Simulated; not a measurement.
Reactions of CH3BOS, SMILES `SB1CO1`.

Gas-phase electronic energies from the program, PBE0-D4/def2-TZVP geometries. CCSD(T)/CBS adds triple-zeta CCSD(T) − MP2 to the extrapolated MP2 energy (def2 sets, frozen cores). This one scheme is used for every species, atoms too. DFT in def2-TZVPP. Open shells (•) are unrestricted, without spin–orbit coupling. Spin–orbit coupling would lower the free atoms: a little for B, C, O, S. Elements past krypton have def2 core potentials. Bonds to Ga, Mg, Sb, Se are less sure, by a few kJ/mol each and by 10 to 20 or more in all where they break to atoms, as the def2 sets lack core-valence functions. Scalar relativity is left out up to krypton. One conformer a species, not always the lowest.

```json
{"reaction": "`SB1CO1` → `OB1CS1`", "ωB97M-V (eV)": "-0.80", "CCSD(T)/CBS(def2) (eV)": "-0.84"}
{"reaction": "`SB1CO1` + `[SiH3][SbH2]` → `[SiH3]B1CO1` + `[SH][SbH2]`", "ωB97M-V (eV)": "0.68", "CCSD(T)/CBS(def2) (eV)": "0.64"}
{"reaction": "`SB1CO1` + `[NH2][Mg][F]` → `NB1CO1` + `[F][Mg][SH]`", "ωB97M-V (eV)": "-1.16", "CCSD(T)/CBS(def2) (eV)": "-1.12"}
{"reaction": "`SB1CO1` + `C[O][Al]([F])[SH]` → `FB1CO1` + `C[O][Al]([SH])[SH]`", "ωB97M-V (eV)": "0.17", "CCSD(T)/CBS(def2) (eV)": "0.20"}
{"reaction": "`SB1CO1` + `[OH][Ga]([F])[F]` → `OB1CO1` + `[F][Ga]([F])[SH]`", "ωB97M-V (eV)": "-0.91", "CCSD(T)/CBS(def2) (eV)": "-0.86"}
{"reaction": "`SB1CO1` + `C[SeH]` → `C[Se]B1CO1` + H₂S", "ωB97M-V (eV)": "0.05", "CCSD(T)/CBS(def2) (eV)": "-0.01"}
{"reaction": "`SB1CO1` + H₂ → `B1CO1` + H₂S", "ωB97M-V (eV)": "0.47", "CCSD(T)/CBS(def2) (eV)": "0.47"}
{"reaction": "`SB1CO1` → `SC1BO1`", "ωB97M-V (eV)": "1.08", "CCSD(T)/CBS(def2) (eV)": "1.07"}
{"reaction": "`SB1CO1` → B• + C• + 3 H• + O• + S•", "ωB97M-V (eV)": "28.50", "CCSD(T)/CBS(def2) (eV)": "28.15"}
{"reaction": "`SB1CO1` + H–F → `FB1CO1` + H₂S", "ωB97M-V (eV)": "-0.58", "CCSD(T)/CBS(def2) (eV)": "-0.50"}
```

Largest T1 diagnostic: 0.016, for `SC1BO1`.

Wall times of runs on species here (2 to 10 atoms): PBE0-D4/def2-TZVPP single point (21 runs), 0.05 to 4.9 s each on 2 to 4 threads; wB97M-V/def2-TZVPP single point (21 runs), 0.15 to 17 s each on 2 to 4 threads; PBE0-D4/def2-TZVP relaxation (21 runs), 0.15 s to 1.7 min each on 2 to 4 threads, plus one NVIDIA H100 GPU for 2 of the runs; PBE0-D4/def2-TZVP vibrational analysis (18 runs), 0.15 to 97 s each on 2 to 4 threads. They ran on various AMD EPYC, Arm Neoverse and Intel Xeon processors (where recorded). Some hosts and some GPUs were shared, and the program was a development build.
